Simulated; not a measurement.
Reactions of Cl2F2H2Si2, SMILES `F[Si](F)(Cl)[SiH2]Cl`.

Computed with an electronic-structure code on PBE0-D4/def2-TZVP structures; ΔE is electronic, products minus reactants. CBS: MP2 limit from def2 TZ/QZ plus the TZ coupled-cluster correction, frozen cores. This one scheme is used for every species. DFT in def2-TZVPP. For Ge outer-core shells are correlated without core-valence functions, which leaves a few kJ/mol of doubt a bond. Scalar relativity is left out up to krypton. One conformer a species, not always the lowest.

| reaction | CCSD(T)/CBS(def2) (kcal/mol) |
| --- | --- |
| `F[Si](F)(Cl)[SiH2]Cl` + `BN` → `NB[SiH2]Cl` + `F[SiH](F)Cl` | ? |
| `F[Si](F)(Cl)[SiH2]Cl` + `[F][AlH2]` → `[F][AlH][SiH2]Cl` + `F[SiH](F)Cl` | -3.5 |
| `F[Si](F)(Cl)[SiH2]Cl` + `OCF` → `FCO[SiH2]Cl` + `F[SiH](F)Cl` | -26.8 |
| `F[Si](F)(Cl)[SiH2]Cl` + H₂ → `F[SiH](Cl)[SiH2]Cl` + H–F | 30.7 |
| `F[Si](F)(Cl)[SiH2]Cl` + H₂S → `F[Si](F)(S)Cl` + `[SiH3]Cl` | -16.4 |
| `F[Si](F)(Cl)[SiH2]Cl` + `[OH][GeH3]` → `Cl[SiH2][O][GeH3]` + `F[SiH](F)Cl` | -33.2 |
| `F[Si](F)(Cl)[SiH2]Cl` + `C[SiH2]N` → `C[SiH2]N[SiH2]Cl` + `F[SiH](F)Cl` | -22.2 |
| `F[Si](F)(Cl)[SiH2]Cl` + H₂ → `F[SiH](F)[SiH2]Cl` + HCl | 21.5 |
| `F[Si](F)(Cl)[SiH2]Cl` + `CN[SiH2]O` → `CN([SiH2]O)[SiH2]Cl` + `F[SiH](F)Cl` | ? |
| `F[Si](F)(Cl)[SiH2]Cl` + HCl → `F[Si](Cl)(Cl)[SiH2]Cl` + H–F | ? |

(1) Fill in the missing values. (Estimate.)

Largest T1 diagnostic: 0.012, for `BN`.

## Answers

(1) The calculation gave: `F[Si](F)(Cl)[SiH2]Cl` + `BN` → `NB[SiH2]Cl` + `F[SiH](F)Cl`: 0.0 kcal/mol; `F[Si](F)(Cl)[SiH2]Cl` + `CN[SiH2]O` → `CN([SiH2]O)[SiH2]Cl` + `F[SiH](F)Cl`: -19.9 kcal/mol; `F[Si](F)(Cl)[SiH2]Cl` + HCl → `F[Si](Cl)(Cl)[SiH2]Cl` + H–F: +10.4 kcal/mol.

Wall times of runs on species here (2 to 14 atoms): PBE0-D4/def2-TZVPP single point (23 runs), 0.05 to 7.5 s each on 2 to 4 threads, plus one NVIDIA H100 GPU for one of the runs; PBE0-D4/def2-TZVP vibrational analysis (20 runs), 0.15 s to 7.6 min each on 2 to 4 threads. They ran on various AMD EPYC, Arm Neoverse and Intel Xeon processors (where recorded). Some hosts and some GPUs were shared, so the times are rough. The program was a development build.
